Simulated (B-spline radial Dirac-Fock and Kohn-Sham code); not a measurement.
In the model described below, an M2 (3p1/2) vacancy in atomic plutonium, 1s2 2s2 2p6 3s2 3p6 3d10 4s2 4p6 4d10 4f14 5s2 5p6 5d10 5f5 6s2 6p6 7s2 7p1 (not the ground configuration), lives for 0.043 fs, which corresponds to a natural width of 15.1 eV. Out of 1000 such holes, about 9.4 decay by emitting a photon, 872 by a Coster-Kronig transition that moves the hole within the M shell, and the rest by ordinary Auger emission. The strongest X-ray line is M2-N4 at 4704.6 eV, with 51 % of the radiative rate. The strongest electron group is M2-M4N7 near 1102 eV, with 28 % of the non-radiative rate. The Coster-Kronig yields by final subshell (the deeper hole where both stay in the shell) are M3 0.104, M4 0.658, M5 0.110. Independent-particle models tend to overestimate Coster-Kronig rates.

Method: one-electron (LDA, Dirac) transition rates at Dirac-Fock energies. Computed with a radial atomic solver.
